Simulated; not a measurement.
All-electron atom: Pa XLIII in [Kr] 4d10 4f3. Calculated with a radial shooting solver on a logarithmic mesh with Libxc functionals: Dirac Kohn-Sham, PBE, spin-unpolarised, spherical densities, point nucleus; open shells are shared between the two j in proportion to 2j + 1.

Spin-orbit splittings of the eigenvalues, e(l+1/2) - e(l-1/2), with zeta = 2 splitting/(2l+1) and mean radii in bohr:

shell	occ.	splitting (eV)	zeta (eV)	<r> j=l-1/2	<r> j=l+1/2
2p	6	3628	2419	0.04660	0.05669
3p	6	843.5	562.3	0.1399	0.1576
3d	10	172.2	68.90	0.1360	0.1412
4p	6	251.8	167.8	0.3065	0.3355
4d	10	49.93	19.97	0.3253	0.3334
4f	3	14.73	4.208	0.3063	0.3099

The calculation behind this took 0.13 s on one thread (processor not recorded).
